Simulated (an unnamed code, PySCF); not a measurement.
Stretching the B1–F4 bond in BFH2 (SMILES BF) (multiplicity 1 held, fragments rigid). Energies count from the point at 1.321 Å.
Geometry at that point (charge 0, multiplicity 1):
```xyz
4

B     -0.09666    -0.34947    -0.56788
H     -1.20053    -0.38395    -1.01906
H      0.84754    -0.89231    -1.05483
F      0.09292     0.33596     0.54592
```

R- and RO- levels are restricted; in cc, def2 and unpolarised 6-31G sets they are followed outwards from rest. Unrestricted levels (U-) break spin symmetry where that is lower. Left out are points that failed, MP2 points that dive below the minimum, coupled-cluster points behind a jump of the amplitudes or a sharp parting from full CI or MRCI, small-basis points behind a change of solution, and semi-empirical points at long bonds. Curves can end on different states.

Rows in 6-31G* carry no dispersion term and start afresh at each structure (6-31G* with six Cartesian d functions).

The values were computed with the unnamed code (Gaussian basis) for Hartree–Fock, density functionals and correlated methods; PySCF for 6-31G* rows. Each number belongs to the level named beside it.

Energies in kJ/mol.

| R (Å) | U-HF/6-31G* | R-PBE/cc-pVTZ | R-BP86/6-31G* | R-wB97X-V/cc-pVTZ |
|---|---|---|---|---|
| 1.057 | 271 | 278 | 292 | 276 |
| 1.189 | 46 | 53 | 57 | 51 |
| 1.321 | 0 | 0 | 0 | 0 |
| 1.454 | 35 | 25 | 23 | 29 |
| 1.586 | 106 | 83 | 82 | 91 |
| 1.784 | 232 | 189 | 191 | 205 |
| 1.982 | 357 | 292 | 298 | 317 |
| 2.313 | 488 | 436 | 450 | 477 |
| 2.643 | 523 | 542 | 563 | 601 |
| 3.039 | 537 | 629 | 657 | 712 |
| 3.568 | left out | 699 | left out | 814 |
| 4.229 | left out | 742 | left out | 896 |

Doubts at one or more of the structures used: a spin-contaminated determinant (U-HF/6-31G*); a restricted determinant that unrestricted orbitals would lower (R-PBE/cc-pVTZ, R-BP86/6-31G*, R-wB97X-V/cc-pVTZ).

The unnamed code is a quantum-chemistry and plane-wave program.
